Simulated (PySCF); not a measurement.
H₃GeO₃, charge +1, singlet, geometry from GFN2-xTB (a state made from the parent by changing its charge); PySCF with SVWN5/6-31G**.

Input for PySCF:
```python
from pyscf import gto, scf, dft

mol = gto.Mole()
mol.atom = '''
    O    -1.20878838   -0.88143849   -0.65246148
    Ge    0.01053814    0.00178949    0.00477151
    O    -0.21190247    1.64146400    0.16488531
    O     1.31640198   -0.91478443    0.41904547
    H    -2.04757636   -0.49179411   -0.94951731
    H     0.39377429    2.30248223    0.52591790
    H     2.15089263   -0.62988023    0.81915669
'''
mol.basis = '6-31g**'
mol.charge = 1
mol.verbose = 4
mol.build()

mf = dft.UKS(mol)
mf.xc = 'lda,vwn'
mf.kernel()
mf.analyze()
```

Problem. Write the output that PySCF gives for this input, abridged.

Solution. 
```
PySCF version 2.14.0

[INPUT] verbose = 4
[INPUT] num. atoms = 7
[INPUT] num. electrons = 58
[INPUT] charge = 1
[INPUT] spin (= nelec alpha-beta = 2S) = 0
[INPUT] symmetry False subgroup None
[INPUT] Mole.unit = angstrom
[INPUT] Symbol           X                Y                Z      unit          X                Y                Z       unit  Magmom
[INPUT]  1 O     -1.208788380000  -0.881438490000  -0.652461480000 AA   -2.284278980757  -1.665677341750  -1.232973504028 Bohr   0.0
[INPUT]  2 Ge     0.010538140000   0.001789490000   0.004771510000 AA    0.019914198462   0.003381646003   0.009016847101 Bohr   0.0
[INPUT]  3 O     -0.211902470000   1.641464000000   0.164885310000 AA   -0.400437633419   3.101917403333   0.311588077864 Bohr   0.0
[INPUT]  4 O      1.316401980000  -0.914784430000   0.419045470000 AA    2.487639212035  -1.728692035716   0.791881172040 Bohr   0.0
[INPUT]  5 H     -2.047576360000  -0.491794110000  -0.949517310000 AA   -3.869358539534  -0.929356177574  -1.794327666434 Bohr   0.0
[INPUT]  6 H      0.393774290000   2.302482230000   0.525917900000 AA    0.744125562995   4.351060821378   0.993840795006 Bohr   0.0
[INPUT]  7 H      2.150892630000  -0.629880230000   0.819156690000 AA    4.064597994045  -1.190301125978   1.547981797205 Bohr   0.0

nuclear repulsion = 324.153384874856
number of shells = 39
number of NR pGTOs = 197
number of NR cGTOs = 89
basis = 6-31g**
ecp = {}

******** <class 'pyscf.dft.uks.UKS'> ********
method = UKS
initial guess = minao
damping factor = 0
level_shift factor = 0
DIIS = <class 'pyscf.scf.diis.CDIIS'>
diis_start_cycle = 1
diis_space = 8
diis_damp = 0
SCF conv_tol = 1e-09
SCF conv_tol_grad = None
SCF max_cycles = 50
direct_scf = True
direct_scf_tol = 1e-13
number electrons alpha = 29  beta = 29
XC library pyscf.dft.libxc version 7.1.2
    S. Lehtola, C. Steigemann, M. J. T. Oliveira, and M. A. L. Marques,  SoftwareX 7, 1–5 (2018)
XC functionals = lda,vwn
    P. A. M. Dirac,  Math. Proc. Cambridge Philos. Soc. 26, 376 (1930)
    F. Bloch,  Z. Phys. 57, 545 (1929)
    S. H. Vosko, L. Wilk, and M. Nusair,  Can. J. Phys. 58, 1200 (1980)
radial grids:
    Treutler-Ahlrichs [JCP 102, 346 (1995); DOI:10.1063/1.469408] (M4) radial grids

becke partition: Becke, JCP 88, 2547 (1988); DOI:10.1063/1.454033
pruning grids: <function nwchem_prune>
grids dens level: 3
symmetrized grids: False
atomic radii adjust function: <function treutler_atomic_radii_adjust>
small_rho_cutoff = 0
Set gradient conv threshold to 3.16228e-05
tot grids = 92312
init E= -2299.28931124484
cycle= 1 E= -2298.78403016088  delta_E= 0.505  |g|= 1.05  |ddm|= 2.12
cycle= 2 E= -2297.22021173352  delta_E= 1.56  |g|= 2.25  |ddm|= 2.71
cycle= 3 E= -2299.15765258911  delta_E= -1.94  |g|= 0.188  |ddm|=  2.1
cycle= 4 E= -2299.15366061858  delta_E= 0.00399  |g|= 0.224  |ddm|= 0.323
cycle= 5 E= -2299.17297232988  delta_E= -0.0193  |g|= 0.0348  |ddm|= 0.169
cycle= 6 E= -2299.17344375853  delta_E= -0.000471  |g|= 0.011  |ddm|= 0.0346
cycle= 7 E= -2299.17348669434  delta_E= -4.29e-05  |g|= 0.0048  |ddm|= 0.0112
cycle= 8 E= -2299.17349558615  delta_E= -8.89e-06  |g|= 0.000817  |ddm|= 0.00389
cycle= 9 E= -2299.17349577593  delta_E= -1.9e-07  |g|= 0.000175  |ddm|= 0.000593
cycle= 10 E= -2299.17349578917  delta_E= -1.32e-08  |g|= 2.26e-05  |ddm|= 0.00019
cycle= 11 E= -2299.17349578944  delta_E= -2.7e-10  |g|= 4.55e-06  |ddm|= 2.56e-05
Extra cycle  E= -2299.17349578939  delta_E= 5.41e-11  |g|= 9.47e-06  |ddm|= 1.12e-05
converged SCF energy = -2299.17349578939  <S^2> = 2.4868996e-14  2S+1 = 1
**** SCF Summaries ****
Total Energy =                       -2299.173495789387744
Nuclear Repulsion Energy =             324.153384874856386
One-electron Energy =                -3836.465773308202643
Two-electron Energy =                 1213.138892643958570
Two-electron Coulomb Energy =         1314.069479115906006
DFT Exchange-Correlation Energy =     -100.930586471947365
**** MO energy ****
                             alpha | beta                alpha | beta
MO #1   energy= -396.608050596534  | -396.608050598154  occ= 1 | 1
MO #2   energy= -49.4124259694795  | -49.4124259667706  occ= 1 | 1
MO #3   energy= -44.0887372023724  | -44.0887372007804  occ= 1 | 1
MO #4   energy= -44.0844485347621  | -44.0844485333607  occ= 1 | 1
MO #5   energy= -44.0840589350307  | -44.0840589334739  occ= 1 | 1
MO #6   energy= -18.8822689322079  | -18.8822689131242  occ= 1 | 1
MO #7   energy= -18.8821638596362  | -18.882163837369   occ= 1 | 1
MO #8   energy= -18.8801466849067  | -18.8801466685667  occ= 1 | 1
MO #9   energy= -6.27764878230918  | -6.27764878175144  occ= 1 | 1
MO #10  energy= -4.51613442575011  | -4.51613442622446  occ= 1 | 1
MO #11  energy= -4.50953606390174  | -4.50953606364122  occ= 1 | 1
MO #12  energy= -4.5075361217478   | -4.50753612184592  occ= 1 | 1
MO #13  energy= -1.42924622263075  | -1.42924622413991  occ= 1 | 1
MO #14  energy= -1.42667103022171  | -1.42667103251261  occ= 1 | 1
MO #15  energy= -1.42347639688489  | -1.4234763985288   occ= 1 | 1
MO #16  energy= -1.41715362213569  | -1.4171536255619   occ= 1 | 1
MO #17  energy= -1.41574311841828  | -1.41574312242751  occ= 1 | 1
MO #18  energy= -1.18020385915031  | -1.18020384299279  occ= 1 | 1
MO #19  energy= -1.14942055386411  | -1.14942053106843  occ= 1 | 1
MO #20  energy= -1.14567302308128  | -1.14567300255504  occ= 1 | 1
MO #21  energy= -0.810323175049119 | -0.810323174187797 occ= 1 | 1
MO #22  energy= -0.74444608967045  | -0.744446080753331 occ= 1 | 1
MO #23  energy= -0.704954873970513 | -0.704954863042885 occ= 1 | 1
MO #24  energy= -0.593112289451211 | -0.593112276390315 occ= 1 | 1
MO #25  energy= -0.583003367014086 | -0.583003360150768 occ= 1 | 1
MO #26  energy= -0.56180970108835  | -0.561809683990955 occ= 1 | 1
MO #27  energy= -0.538900355869777 | -0.538900329992796 occ= 1 | 1
MO #28  energy= -0.530981933756935 | -0.530981906416303 occ= 1 | 1
MO #29  energy= -0.527042426974212 | -0.527042403437568 occ= 1 | 1
MO #30  energy= -0.321649797763431 | -0.321649803434938 occ= 0 | 0
MO #31  energy= -0.281312537110063 | -0.28131255735313  occ= 0 | 0
MO #32  energy= -0.176155783678929 | -0.176155788768456 occ= 0 | 0
MO #33  energy= -0.167904589299821 | -0.167904594586676 occ= 0 | 0
MO #34  energy= -0.130383154141142 | -0.130383156344589 occ= 0 | 0
MO #35  energy= -0.09008454615909  | -0.0900845532869194 occ= 0 | 0
MO #36  energy= -0.0549453077214608 | -0.0549453129595392 occ= 0 | 0
MO #37  energy= -0.0463772895913519 | -0.0463772960217281 occ= 0 | 0

To work with the spin densities directly, `use mulliken_meta_spin()` only printing them here.

 ** Mulliken spin pop alpha/beta on meta-lowdin orthogonal AOs **
 ** Mulliken Spin Density (per AO)  **
spin_pop of  0 O 1s       -0.00000
spin_pop of  0 O 2s        0.00000
spin_pop of  0 O 3s       -0.00000
spin_pop of  0 O 2px       0.00000
spin_pop of  0 O 2py       0.00000
spin_pop of  0 O 2pz       0.00000
spin_pop of  0 O 3px       0.00000
spin_pop of  0 O 3py      -0.00000
spin_pop of  0 O 3pz      -0.00000
spin_pop of  0 O 3dxy      0.00000
spin_pop of  0 O 3dyz      0.00000
spin_pop of  0 O 3dz^2    -0.00000
spin_pop of  0 O 3dxz     -0.00000
spin_pop of  0 O 3dx2-y2   -0.00000
spin_pop of  1 Ge 1s       -0.00000
spin_pop of  1 Ge 2s       -0.00000
spin_pop of  1 Ge 3s        0.00000
spin_pop of  1 Ge 4s       -0.00000
spin_pop of  1 Ge 5s       -0.00000
spin_pop of  1 Ge 2px      -0.00000
spin_pop of  1 Ge 2py      -0.00000
spin_pop of  1 Ge 2pz      -0.00000
spin_pop of  1 Ge 3px       0.00000
spin_pop of  1 Ge 3py       0.00000
spin_pop of  1 Ge 3pz       0.00000
spin_pop of  1 Ge 4px      -0.00000
spin_pop of  1 Ge 4py      -0.00000
spin_pop of  1 Ge 4pz      -0.00000
spin_pop of  1 Ge 5px      -0.00000
spin_pop of  1 Ge 5py      -0.00000
spin_pop of  1 Ge 5pz      -0.00000
spin_pop of  1 Ge 3dxy      0.00000
spin_pop of  1 Ge 3dyz      0.00000
spin_pop of  1 Ge 3dz^2     0.00000
spin_pop of  1 Ge 3dxz      0.00000
spin_pop of  1 Ge 3dx2-y2    0.00000
spin_pop of  1 Ge 4dxy     -0.00000
spin_pop of  1 Ge 4dyz     -0.00000
spin_pop of  1 Ge 4dz^2    -0.00000
spin_pop of  1 Ge 4dxz     -0.00000
spin_pop of  1 Ge 4dx2-y2   -0.00000
spin_pop of  1 Ge 5dxy     -0.00000
spin_pop of  1 Ge 5dyz     -0.00000
spin_pop of  1 Ge 5dz^2    -0.00000
spin_pop of  1 Ge 5dxz     -0.00000
spin_pop of  1 Ge 5dx2-y2   -0.00000
spin_pop of  2 O 1s       -0.00000
spin_pop of  2 O 2s        0.00000
spin_pop of  2 O 3s       -0.00000
spin_pop of  2 O 2px       0.00000
spin_pop of  2 O 2py       0.00000
spin_pop of  2 O 2pz       0.00000
spin_pop of  2 O 3px      -0.00000
spin_pop of  2 O 3py       0.00000
spin_pop of  2 O 3pz      -0.00000
spin_pop of  2 O 3dxy      0.00000
spin_pop of  2 O 3dyz     -0.00000
spin_pop of  2 O 3dz^2     0.00000
spin_pop of  2 O 3dxz      0.00000
spin_pop of  2 O 3dx2-y2    0.00000
spin_pop of  3 O 1s       -0.00000
spin_pop of  3 O 2s        0.00000
spin_pop of  3 O 3s       -0.00000
spin_pop of  3 O 2px       0.00000
spin_pop of  3 O 2py       0.00000
spin_pop of  3 O 2pz       0.00000
spin_pop of  3 O 3px       0.00000
spin_pop of  3 O 3py      -0.00000
spin_pop of  3 O 3pz      -0.00000
spin_pop of  3 O 3dxy      0.00000
spin_pop of  3 O 3dyz     -0.00000
spin_pop of  3 O 3dz^2     0.00000
spin_pop of  3 O 3dxz     -0.00000
spin_pop of  3 O 3dx2-y2   -0.00000
spin_pop of  4 H 1s       -0.00000
spin_pop of  4 H 2s        0.00000
spin_pop of  4 H 2px      -0.00000
spin_pop of  4 H 2py      -0.00000
spin_pop of  4 H 2pz      -0.00000
spin_pop of  5 H 1s       -0.00000
spin_pop of  5 H 2s        0.00000
spin_pop of  5 H 2px      -0.00000
spin_pop of  5 H 2py      -0.00000
spin_pop of  5 H 2pz      -0.00000
spin_pop of  6 H 1s       -0.00000
spin_pop of  6 H 2s        0.00000
spin_pop of  6 H 2px      -0.00000
spin_pop of  6 H 2py      -0.00000
spin_pop of  6 H 2pz      -0.00000
 ** Mulliken Spin Density (per atom)  **
spin density of  0 O =      0.00000
spin density of  1 Ge =     -0.00000
spin density of  2 O =      0.00000
spin density of  3 O =      0.00000
spin density of  4 H =     -0.00000
spin density of  5 H =     -0.00000
spin density of  6 H =     -0.00000
 ** Mulliken pop alpha/beta on meta-lowdin orthogonal AOs **
 ** Mulliken pop       alpha | beta **
In total            29.00000 | 29.00000
 ** Mulliken atomic charges   ( Nelec_alpha | Nelec_beta ) **
charge of  0O =     -0.53464  (     4.26732      4.26732 )
charge of  1Ge =      1.41471  (    15.29265     15.29265 )
charge of  2O =     -0.55946  (     4.27973      4.27973 )
charge of  3O =     -0.54173  (     4.27086      4.27086 )
charge of  4H =      0.40901  (     0.29549      0.29549 )
charge of  5H =      0.40512  (     0.29744      0.29744 )
charge of  6H =      0.40699  (     0.29650      0.29650 )

WARN: System has nonzero charge 1; the dipole moment is origin-dependent.
Location of origin: [0. 0. 0.]

Dipole moment(X, Y, Z, Debye):  1.28899,  2.57768,  0.95043
```
